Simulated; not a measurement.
Reactions of `C[SiH](N)S`.

Gas-phase electronic energies from the program, PBE0-D4/def2-TZVP geometries. CCSD(T)/CBS is the MP2 limit (def2-TZVPP, def2-QZVPP) plus CCSD(T) − MP2 in def2-TZVPP, frozen cores. This one scheme is used for every species. Triplets are unrestricted, without spin–orbit coupling. Elements past krypton have def2 core potentials. For Br, Se, W outer-core shells are correlated without core-valence functions, which leaves a few kJ/mol of doubt a bond. Scalar relativity is left out up to krypton. Each species was taken in one conformer, which may not be the lowest.

Problem. Order these by ΔE at CCSD(T)/CBS, lowest first. (Estimate.)
A. `C[SiH](N)S` + HBr → `C[SiH](N)Br` + H₂S
B. `C[SiH](N)S` + `[SiH3]Cl` → `C[SiH](S)[SiH2]Cl` + NH₃
C. `C[SiH](N)S` + `[NH2][W]([OH])(=[S])=[S]` → `C[O][W]([NH2])(=[S])=[S]` + `N[SiH2]S`
D. `C[SiH](N)S` + `O[SiH3]` → `C[SiH](S)O[SiH3]` + NH₃
E. `C[SiH](N)S` → `C[Si]N` + H₂S
F. `C[SiH](N)S` + H₂O → `N[SiH](O)S` + CH₄
G. `C[SiH](N)S` + H₂Se → `C[SiH](N)[SeH]` + H₂S
H. `C[SiH](N)S` → `[CH2]` (triplet) + `N[SiH2]S`

Solution. F (-108.3 kJ/mol), D (-69.4 kJ/mol), A (-48.1 kJ/mol), G (-4.6 kJ/mol), B (+52.1 kJ/mol), C (+93.4 kJ/mol), E (+227.6 kJ/mol), H (+485.7 kJ/mol).

Largest T1 diagnostic: 0.022, for `[NH2][W]([OH])(=[S])=[S]`.

Wall-clock times of runs on species here (2 to 13 atoms): PBE0-D4/def2-TZVPP single point (19 runs), 0.2 to 6.5 s each; CCSD(T)/def2-TZVPP single point (19 runs), 0.3 s to 10 min each. They ran on 2 to 8 threads of various AMD EPYC and Arm Neoverse processors (where recorded). Some hosts were shared, and the program was a development build.
